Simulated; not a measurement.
Reactions of H₉NSi₃, SMILES `N[SiH]([SiH3])[SiH3]`.

Isolated molecules relaxed with PBE0-D4/def2-TZVP; ΔE leaves out vibrations. CBS: MP2 limit from def2 TZ/QZ plus the TZ coupled-cluster correction, frozen cores. This one scheme is used for every species. Functionals use def2-TZVPP. B3LYP here is the variant with VWN-RPA as its local correlation; programs differ in this. Open shells (•) are unrestricted, without spin–orbit coupling. Each species was taken in one conformer, which may not be the lowest.

```json
{"reaction": "`N[SiH]([SiH3])[SiH3]` + `C[SiH2][AlH][OH]` → `C[SiH2][AlH][O][SiH3]` + `N[SiH2][SiH3]`", "CCSD(T)/CBS(def2) (eV)": "-1.09"}
{"reaction": "`N[SiH]([SiH3])[SiH3]` + CH₃NH₂ → SiH₄ + `CN[SiH](N)[SiH3]`", "CCSD(T)/CBS(def2) (eV)": "-0.62"}
{"reaction": "`N[SiH]([SiH3])[SiH3]` → `[SiH3]`• + `N[SiH][SiH3]`•", "CCSD(T)/CBS(def2) (eV)": "?"}
{"reaction": "`N[SiH]([SiH3])[SiH3]` + `[OH][Al]([F])[F]` → `[F][Al]([F])[O][SiH3]` + `N[SiH2][SiH3]`", "CCSD(T)/CBS(def2) (eV)": "-1.08"}
{"reaction": "`N[SiH]([SiH3])[SiH3]` + `CC(C)S` → `CC(C)([SiH3])S` + `N[SiH2][SiH3]`", "CCSD(T)/CBS(def2) (eV)": "?"}
{"reaction": "`N[SiH]([SiH3])[SiH3]` + CH₃SH → `CS[SiH](N)[SiH3]` + SiH₄", "CCSD(T)/CBS(def2) (eV)": "-0.74"}
```

Question: Fill in the missing values. (An estimate is asked.)

Answer: Computed: `N[SiH]([SiH3])[SiH3]` → `[SiH3]`• + `N[SiH][SiH3]`•: +3.28 eV; `N[SiH]([SiH3])[SiH3]` + `CC(C)S` → `CC(C)([SiH3])S` + `N[SiH2][SiH3]`: +0.17 eV.

Largest T1 diagnostic: 0.016, for `N[SiH][SiH3]`•.

Wall times of runs on species here (4 to 15 atoms): PBE0-D4/def2-TZVPP single point (15 runs), 0.35 to 7.5 s each on 2 to 4 threads, plus one NVIDIA H100 GPU for 3 of the runs; PBE0-D4/def2-TZVP vibrational analysis (10 runs), 7.5 s to 2.4 min each on 2 to 4 threads. They ran on various AMD EPYC and Intel Xeon processors (where recorded). Some hosts and some GPUs were shared with other jobs. The program was a development build.
